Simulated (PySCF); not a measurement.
## Solvent effects on NMR parameters

Geometry:
```tsv
atom	x (Å)	y (Å)	z (Å)
F1	1.213	-0.212	1.532
C2	1.319	-0.501	0.227
F3	2.388	0.153	-0.240
F4	1.586	-1.809	0.129
C5	0.083	-0.138	-0.527
C6	-1.256	-0.276	0.131
C7	-0.691	1.083	-0.138
H8	0.167	-0.385	-1.589
H9	-1.275	-0.621	1.168
H10	-2.081	-0.638	-0.487
H11	-0.327	1.657	0.718
H12	-1.119	1.685	-0.943
```

GIAO PBE0/pcSseg-1 in PySCF on one PBE0-D3(BJ)/def2-SVP conformer, non-relativistic, equivalent nuclei averaged. Solvents enter as an IEF-PCM continuum (chloroform with ε = 4.7, acetone with ε = 20.5) around the gas-phase geometry. Shifts are referred to CFCl3, TMS computed in the same medium.

Gas phase, δ in ppm: F1/F3/F4 -84.1, C2 131.7, C5 15.0, C6/C7 3.4, H8 1.13, H9/H11 0.74, H10/H12 0.64. Dipole moment 2.42 D.

(1) How does each δ change in the continuum?

(2) Which of the listed nuclei move most (in ppm), and what does the model miss?

## Answers

(1) 
```
   atoms                               environment  Δδ, chloroform  Δδ, acetone
F1/F3/F4                   fluorine of a CF3 group            +0.4         +0.7
      C2                                CF3 carbon            +1.4         +1.8
      C5                three-membered-ring carbon            +0.4         +0.5
   C6/C7                three-membered-ring carbon            +0.4         +0.5
      H8  hydrogen on a three-membered-ring carbon           +0.22        +0.30
  H9/H11  hydrogen on a three-membered-ring carbon           +0.02        +0.02
 H10/H12  hydrogen on a three-membered-ring carbon           +0.16        +0.21
```

Changes are relative to the gas phase. The dipole moment becomes 2.73 D in chloroform, 2.83 D in acetone.

(2) C2 (CF3 carbon, +1.8 ppm) in acetone. A continuum only polarises the solute; specific hydrogen bonds, the anisotropy of aromatic solvents and changes of geometry or conformer are outside it.

Timing: 3 timed runs behind this (PBE0/pcSseg-1 NMR shielding; inputs of 12 atoms) needed 11 to 14 s of wall time each, on one thread of Intel Xeon Platinum 8581C (where recorded). Some hosts were shared, so the times are rough.
